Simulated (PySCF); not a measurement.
Work out the structure from these simulated measurements.

Elements present: C, F, H and O. Monoisotopic mass: 112.0324 u.

- Couplings: largest of the computed one-bond spin–spin couplings (means over like bonds): 19F–13C -292.2, 13C–1H +171.5, 13C–1H +169.5, 13C–1H +168.9, 13C–1H +168.5, 13C–13C +80.3, 17O–1H -78.9, 13C–13C +77.2 Hz [B3LYP/pcJ-1, spin–dipole term left out for some pairs]
- XPS: C1s 290.3, C1s 290.4, C1s 290.5, C1s 290.7, C1s 292.3, C1s 292.6, O1s 539.6, F1s 693.3 eV [ΔSCF SCAN, pcX-2 on the ionised atom, pcseg-1 elsewhere, spin-free X2C]
- NMR, other nuclei: isotropic shieldings of nuclei other than C and H, by class: 240 (1 O), 340 (1 F) ppm [GIAO CAM-B3LYP/pcSseg-2]
- 13C NMR: chemical shifts (computed TMS as zero) by class: 165.5 (1 C), 159.9 (1 C), 138.1 (1 C), 130.8 (1 C), 127.7 (1 C), 126.8 (1 C) ppm [GIAO CAM-B3LYP/pcSseg-2]
- Triplet: lowest triplet excitation (Tamm–Dancoff): 4.01 eV [TDA CAM-B3LYP/def2-SVPD]
- UV, strongest line: among the 10 lowest singlet transitions: S6 at 7.07 eV (175 nm, f = 0.546) [TDDFT CAM-B3LYP/def2-SVPD]
- Rotational structure: rotational constants A, B, C: 3.374, 2.232, 1.343 GHz [PBE0-D3(BJ)/def2-SVP]
- UV, first state: lowest singlet excitation: 5.24 eV (237 nm, f = 0.030) [TDDFT CAM-B3LYP/def2-SVPD]
- Dipole: 0.92 D [CAM-B3LYP/def2-SVPD]
- 1H NMR: chemical shifts (computed TMS as zero) by class: 7.27 (1 H), 7.27 (1 H), 7.22 (1 H), 6.98 (1 H), 4.96 (1 H) ppm [GIAO CAM-B3LYP/pcSseg-2]

Electronic properties: PySCF, gas phase, density fitting. Levels stand in brackets. One conformer (not necessarily the lowest) at the PBE0-D3(BJ)/def2-SVP geometry, without solvent, vibrations or thermal averaging. Each NMR value is the plain mean over a class of atoms that symmetry, rotation or inversion makes alike.

Question: Which formula fits the mass and the elements?

Answer: C6H5FO (calculated 112.0324). No other formula that holds each of these elements comes within 0.0003 u with a fitting electron parity and a possible valence count.

Question: Propose a structure and show how it fits.

Answer: Numbering: `[OH:1][c:2]1[cH:3][cH:4][cH:5][cH:6][c:7]1[F:8]`. Its formula, C6H5FO, gives 4 degrees of unsaturation: 1 ring and 3 π bonds in the structure found (Kekulé form). 6 carbons fall into 6 classes; from least to most shielded: aromatic C–F carbon [C7] (165.5 ppm), aromatic carbon bearing oxygen [C2] (159.9 ppm), aromatic CH carbon [C4] (138.1 ppm), aromatic CH carbon [C5] (130.8 ppm), aromatic CH carbon [C3] (127.7 ppm), aromatic CH carbon [C6] (126.8 ppm). Hydrogen classes from least to most shielded: 1 H on an aromatic CH carbon, C6 (7.27 ppm), 1 H on an aromatic CH carbon, C4 (7.27 ppm), 1 H on an aromatic CH carbon, C3 (7.22 ppm), 1 H on an aromatic CH carbon, C5 (6.98 ppm), 1 H on a phenol-type oxygen, O1 (4.96 ppm). The other shieldings belong to: 240 ppm, phenol-type oxygen [O1]; 340 ppm, aryl fluorine [F8]. The couplings run between: -292.2 Hz, aryl fluorine [F8] and aromatic C–F carbon [C7]; +171.5 Hz, aromatic CH carbon [C5] and its hydrogen; +169.5 Hz, aromatic CH carbon [C3] and its hydrogen; +168.9 Hz, aromatic CH carbon [C6] and its hydrogen; +168.5 Hz, aromatic CH carbon [C4] and its hydrogen; +80.3 Hz, aromatic CH carbon [C6] and aromatic C–F carbon [C7]; -78.9 Hz, phenol-type oxygen [O1] and its hydrogen; +77.2 Hz, aromatic carbon bearing oxygen [C2] and aromatic C–F carbon [C7]. The core levels belong to: C1s 290.3 eV, aromatic CH carbon [C5]; C1s 290.4 eV, aromatic CH carbon [C3]; C1s 290.5 eV, aromatic CH carbon [C4]; C1s 290.7 eV, aromatic CH carbon [C6]; C1s 292.3 eV, aromatic carbon bearing oxygen [C2]; C1s 292.6 eV, aromatic C–F carbon [C7]; O1s 539.6 eV, phenol-type oxygen [O1]; F1s 693.3 eV, aryl fluorine [F8]. The hole state at 292.3 eV has ⟨S²⟩ = 0.85 against 0.75, so that value is less sure. The optimised geometry has point group Cs and is an asymmetric top. Structure: `c1ccc(c(O)c1)F`. Computed isomers that give other values at the same levels: `Oc1ccc(F)cc1` (rotational constant A: 5.653 GHz; this holds for the one conformer computed); `Oc1cccc(F)c1` (rotational constant A: 3.760 GHz; this holds for the one conformer computed). The assignments are read from this structure; whether some other isomer fits the data as well wasn't checked.

Conformer computed: `[OH:1][c:2]1[cH:3][cH:4][cH:5][cH:6][c:7]1[F:8]`: H–O1–C2–C3 180°.

Time and hardware: 7 timed runs behind this (inputs of 13 atoms) took 32 s to 1.9 min of wall time each (median 54 s), on one thread of Intel Xeon 6975P-C (where recorded). Of these: PBE0-D3(BJ)/def2-SVP geometry optimisation (3 runs), 32 to 37 s each; B3LYP/pcJ-1 indirect spin-spin coupling, 54 s; CAM-B3LYP/pcSseg-2 NMR shielding, 78 s; TDDFT CAM-B3LYP/def2-SVPD, 1.9 min. The times give a sense of scale, and aren't a controlled comparison. Some hosts were shared with other jobs.
